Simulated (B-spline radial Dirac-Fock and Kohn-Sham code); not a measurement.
The computed values come from a radial finite-basis atomic code: Dirac-Hartree-Slater photoionisation with all multipoles and Dirac-Fock thresholds. Kinetic energies are from the vacuum level. Open shells are spread statistically over j, without multiplet splitting. Without correlation, outer binding energies are uncertain by a few eV, most for open f shells.

**Question.** A free atom or ion in its tabulated ground configuration is ionised with 6570 eV photons and gives these photoelectron lines. Identify it and assign the lines.

```tsv
kinetic energy (eV)	relative cross section
1837.0	24.6
2169.4	36.5
2828.1	76.8
3359.6	75.5
3494.8	100.0
5335.3	7.8
5482.8	10.0
5650.8	19.2
5888.7	14.6
5920.0	19.2
6233.4	3.3
6240.8	4.1
6256.4	2.0
6312.8	2.3
6348.6	4.2
6433.3	2.4
6438.3	3.2
6476.1	0.43
6490.3	0.074
6497.1	0.14
```

**Answer.** Fr⁶⁺, [Xe] 4f14 5d10 6s2 6p1. Binding energies are hν less the kinetic energy: 3s 4733.0 eV, 3p1/2 4400.6 eV, 3p3/2 3741.9 eV, 3d3/2 3210.4 eV, 3d5/2 3075.2 eV, 4s 1234.7 eV, 4p1/2 1087.2 eV, 4p3/2 919.2 eV, 4d3/2 681.3 eV, 4d5/2 650.0 eV, 4f5/2 336.6 eV, 4f7/2 329.2 eV, 5s 313.6 eV, 5p1/2 257.2 eV, 5p3/2 221.4 eV, 5d3/2 136.7 eV, 5d5/2 131.7 eV, 6s 93.86 eV, 6p1/2 79.68 eV, 6p3/2 72.86 eV.

**Question.** A free atom or ion in its tabulated ground configuration is ionised with 5030 eV photons and gives these photoelectron lines. Identify it and assign the lines.

| kinetic energy (eV) | relative cross section |
| --- | --- |
| 1643.9 | 25.3 |
| 1916.7 | 36.7 |
| 2296.8 | 75.3 |
| 2745.2 | 73.6 |
| 2825.6 | 100.0 |
| 4217.2 | 7.6 |
| 4333.4 | 9.4 |
| 4424.2 | 17.8 |
| 4614.5 | 13.1 |
| 4631.4 | 17.6 |
| 4845.1 | 1.6 |
| 4876.2 | 2.5 |
| 4879.6 | 3.0 |
| 4885.3 | 1.7 |
| 4901.2 | 3.1 |
| 4954.9 | 0.79 |
| 4956.7 | 1.1 |

**Answer.** Pt⁵⁺, [Xe] 4f14 5d5. Binding energies are hν less the kinetic energy: 3s 3386.1 eV, 3p1/2 3113.3 eV, 3p3/2 2733.2 eV, 3d3/2 2284.8 eV, 3d5/2 2204.4 eV, 4s 812.8 eV, 4p1/2 696.6 eV, 4p3/2 605.8 eV, 4d3/2 415.5 eV, 4d5/2 398.6 eV, 5s 184.9 eV, 4f5/2 153.8 eV, 4f7/2 150.4 eV, 5p1/2 144.7 eV, 5p3/2 128.8 eV, 5d3/2 75.14 eV, 5d5/2 73.29 eV.

One of the runs behind this took 8.8 s of wall time on one thread of Arm Neoverse N1. The host was shared, so the time is rough.
